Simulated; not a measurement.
A set of 12 reactions (substitution), with CCSD(T)/CBS values in kJ/mol:

| reaction | ΔE |
| --- | --- |
| `C=C[Si](O)(Cl)OC` + `COCO` → `C=COCOC` + `CO[SiH](O)Cl` | 67.1 |
| `CCCSC` + `CC(=N)N` → `C/N=C(\C)N` + `CCSC` | 29.6 |
| `[SiH3][SnH2][CH2]Cl` + H–F → `F[CH2][SnH2][SiH3]` + HCl | 45.7 |
| `[CH3][AlH][CH2]F` + H₂Te → `[CH3][AlH][CH2][TeH]` + H–F | -122.5 |
| `S[SiH2]CCl` + HCl → `ClCCl` + `[SiH3]S` | 71.7 |
| `C=C(I)NC` + H–F → `C=C(F)NC` + HI | 33.3 |
| `CBCF` + `NBO` → `NBOCF` + `BC` | 54.9 |
| `NC1O[SiH2]1` + H–F → `FC1O[SiH2]1` + NH₃ | 25.8 |
| `CCCSCC` + `[NH2][AlH][SiH2]S` → `CS[SiH2][AlH][NH2]` + `CCCSC` | 16.5 |
| `CCCSCC` + `[SiH3]OBS` → `CSBO[SiH3]` + `CCSCC` | 8.3 |
| `C=CC(C)(C)C` + `CCS` → `C=CSCC` + `CC(C)C` | 3.5 |
| `C[O][GeH]([Cl])[S]C` + `[OH][Sn]([OH])([F])[F]` → `C[O][Sn]([OH])([F])[F]` + `C[O][GeH]([SH])[Cl]` | 51.6 |

Gas-phase electronic energies from the program, PBE0-D4/def2-TZVP geometries. CCSD(T)/CBS is the MP2 limit (def2-TZVPP, def2-QZVPP) plus CCSD(T) − MP2 in def2-TZVPP, frozen cores. This one scheme is used for every species. Functionals use def2-TZVPP. B3LYP here is the variant with VWN-RPA as its local correlation; programs differ in this. Elements past krypton have def2 core potentials. For Ge, I, Sn, Te outer-core shells are correlated without core-valence functions, which leaves a few kJ/mol of doubt a bond. Scalar relativity is left out up to krypton. One conformer a species, not always the lowest. Close contacts that the SMILES don't draw, and that count in the energies: Te···Al 2.86 Å in `[CH3][AlH][CH2][TeH]`.

(1) Give the mean, mean absolute and largest difference (level minus CCSD(T)/CBS, kJ/mol) for: PBE-D4, PBE0-D4, B3LYP-D4, ωB97M-V, B2PLYP, r2SCAN, PBE0, B3LYP, MP2/def2-TZVPP, CCSD/def2-TZVPP, CCSD(T)/def2-TZVPP, MP2/def2-QZVPP, MP2/CBS(def2), CCSD/CBS(def2). (Estimate.)

The largest T1 diagnostic in the set is 0.015, for `FC1O[SiH2]1` (customary mark 0.02).

CCSD(T)/CBS is a level of theory with its own doubt, and the functionals carry their triple-zeta basis error, so these figures describe this set and don't rank the functionals.

Results:

(1) Computed: 
| level | mean | mean absolute | largest |
| --- | --- | --- | --- |
| PBE-D4 | -5.4 | 8.5 | 16.2 |
| PBE0-D4 | -3.5 | 6.1 | -17.7 |
| B3LYP-D4 | -4.7 | 9.4 | 28.1 |
| ωB97M-V | -2.9 | 7.0 | 24.9 |
| B2PLYP | -4.1 | 8.4 | 25.5 |
| r2SCAN | -6.1 | 9.4 | -25.8 |
| PBE0 | -4.9 | 8.8 | -24.3 |
| B3LYP | -7.1 | 14.2 | 42.8 |
| MP2/def2-TZVPP | 1.7 | 3.4 | 9.7 |
| CCSD/def2-TZVPP | -1.2 | 6.3 | 18.2 |
| CCSD(T)/def2-TZVPP | -1.2 | 4.0 | -10.5 |
| MP2/def2-QZVPP | 2.3 | 5.0 | 16.1 |
| MP2/CBS(def2) | 2.9 | 6.7 | 20.1 |
| CCSD/CBS(def2) | 0.0 | 2.2 | 8.1 |

Wall-clock times of runs on species here (2 to 18 atoms): PBE-D4/def2-TZVPP single point (42 runs), 0.2 to 12 s each on 2 to 4 threads, plus one NVIDIA H100 GPU for 6 of the runs; CCSD(T)/def2-QZVPP single point (9 runs), 0.75 to 31 s each on 2 to 4 threads, plus one NVIDIA H100 GPU for 3 of the runs; MP2/def2-QZVPP single point (33 runs), 3.2 to 48 s each on 2 to 4 threads, plus one NVIDIA H100 GPU for 9 of the runs; PBE0-D4/def2-TZVP vibrational analysis (27 runs), 1.2 s to 4.7 min each on 2 to 4 threads, plus one NVIDIA H100 GPU for one of the runs. They ran on various AMD EPYC, Arm Neoverse and Intel Xeon processors (where recorded). Some hosts and some GPUs were shared with other jobs. The program was a development build.
